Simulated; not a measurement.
Reaction (redistribution): `F[SiH2][CH2][GeH3]` + `B[SiH]1CO1` → `B[SiH2][CH2][GeH3]` + `F[SiH]1CO1`

Calculated with an electronic-structure code (gas phase, PBE0-D4/def2-TZVP geometries, no zero-point term in ΔE). CBS: MP2 limit from def2 TZ/QZ plus the TZ coupled-cluster correction, frozen cores. DFT in def2-TZVPP. B3LYP here is the variant with VWN-RPA as its local correlation; programs differ in this. For Ge outer-core shells are correlated without core-valence functions, which leaves a few kJ/mol of doubt a bond. Scalar relativity is left out up to krypton. One conformer a species, not always the lowest.

`F[SiH2][CH2][GeH3]`:

```xyz
11

F    -2.542   -0.711   -1.326
Si   -0.956   -0.648   -1.094
C    -0.572    0.314    0.437
Ge    1.348    0.451    0.823
H    -0.471   -2.046   -0.978
H    -0.361   -0.001   -2.291
H    -1.054   -0.155    1.300
H    -0.969    1.330    0.347
H     1.555    1.258    2.115
H     2.070    1.160   -0.335
H     1.951   -0.952    1.003
```

`B[SiH]1CO1`:

```xyz
9

B     1.321   -1.094    0.536
Si   -0.119    0.253    0.645
C    -1.012    0.633   -0.915
O    -0.071    1.582   -0.389
H     2.120   -1.028   -0.348
H     1.364   -2.023    1.287
H    -0.832    0.523    1.916
H    -0.721    0.197   -1.868
H    -2.050    0.958   -0.864
```

`B[SiH2][CH2][GeH3]`:

Z-matrix (Å, degrees):
```
Si
C 1 1.874
B 1 2.010 2 116.4
H 1 1.495 2 109.3 3 -122.5
H 1 1.496 2 109.2 3 121.7
Ge 2 1.958 1 114.1 3 -179.7
H 2 1.094 1 109.5 3 -58.3
H 2 1.094 1 109.5 3 58.8
H 3 1.197 1 119.3 2 -178.7
H 3 1.197 1 123.6 2 1.5
H 6 1.539 2 109.9 1 -60.0
H 6 1.540 2 110.7 1 179.8
H 6 1.539 2 109.9 1 59.7
```

`F[SiH]1CO1`:

```xyz
7

F    -1.365    1.636   -0.150
Si   -0.819    0.152   -0.060
C     0.934   -0.210   -0.103
O     0.163   -0.232    1.189
H    -1.928   -0.749   -0.401
H     1.343   -1.185   -0.356
H     1.673    0.588   -0.120
```

| level | ΔE (kcal/mol) | difference from CCSD(T)/CBS |
| --- | --- | --- |
| PBE0-D4 | 2.1 | 0.8 |
| B2PLYP | 1.9 | 0.6 |
| PBE | 3.6 | 2.3 |
| B3LYP | 2.5 | 1.2 |
| CCSD/def2-TZVPP | 0.5 | -0.8 |
| CCSD(T)/def2-TZVPP | 1.0 | -0.3 |
| MP2/def2-QZVPP | 1.1 | -0.2 |
| SCS-MP2/def2-QZVPP | 0.8 | -0.5 |
| MP2/CBS(def2) | 1.2 | -0.1 |
| CCSD/CBS(def2) | 0.8 | -0.5 |
| CCSD(T)/CBS | 1.3 | 0 |

Largest T1 diagnostic among the species: 0.018.

In def2-TZVPP, CCSD(T) changes the Hartree–Fock value by +1.2 kcal/mol (the triples alone add +0.5 kcal/mol) and MP2 changes it by +1.2 kcal/mol. From PBE to PBE0 (25 % exact exchange), in def2-TZVPP and without D4, ΔE moves by −1.4 kcal/mol.

CCSD(T)/CBS has its own doubt, a few kJ/mol and more with outer-core shells, so smaller differences from it don't rank the levels.

Wall-clock times of runs on species here (7 to 13 atoms): PBE0-D4/def2-TZVPP single point (4 runs), 1.9 to 6 s each; MP2/def2-QZVPP single point (4 runs), 10 to 55 s each; PBE0-D4/def2-TZVP relaxation (4 runs), 17 to 42 s each; CCSD(T)/def2-TZVPP single point (4 runs), 33 s to 5 min each; PBE0-D4/def2-TZVP vibrational analysis (3 runs), 62 s to 2.2 min each. They ran on 2 to 4 threads of Arm Neoverse V1 or Arm Neoverse V2 (where recorded). Some hosts were shared, and the program was a development build.
